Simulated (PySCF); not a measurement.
Ga2(mu-H)2(H)4 (Ga₂H₆), SMILES [GaH3].[GaH3] (of the two monomers; the molecule is their bridged dimer), neutral, multiplicity 1. Atoms are numbered in the order given.

```xyz
8

Ga     0.0000     0.0000     1.2881
Ga     0.0000     0.0000    -1.2881
H      1.1761     0.0000     0.0000
H      0.0000     1.4049     1.9381
H      0.0000    -1.4049     1.9381
H     -1.1761     0.0000     0.0000
H      0.0000     1.4049    -1.9381
H      0.0000    -1.4049    -1.9381
```

Geometry: r2SCAN-D4/def2-TZVP. The isomer is the one that the SMILES or the coordinates give; other isomers of the formula were not compared.

Method: r2SCAN/def2-TZVPD (PySCF).

Symmetry labels are those of the subgroup D2h that the program uses (full group D2h).

Computed valence orbital energies around the gap with their symmetry:
```tsv
orbital	symmetry	energy (eV)
HOMO−7	B3g	-20.47
HOMO−6	B1u	-20.39
HOMO−5	Ag	-13.96
HOMO−4	B1u	-10.75
HOMO−3	B3u	-8.65
HOMO−2	B2u	-8.31
HOMO−1	Ag	-8.24
HOMO	B3g	-7.77
LUMO	B2g	-1.68
LUMO+1	B1u	-0.41
LUMO+2	Ag	0.08
LUMO+3	Ag	0.46
```
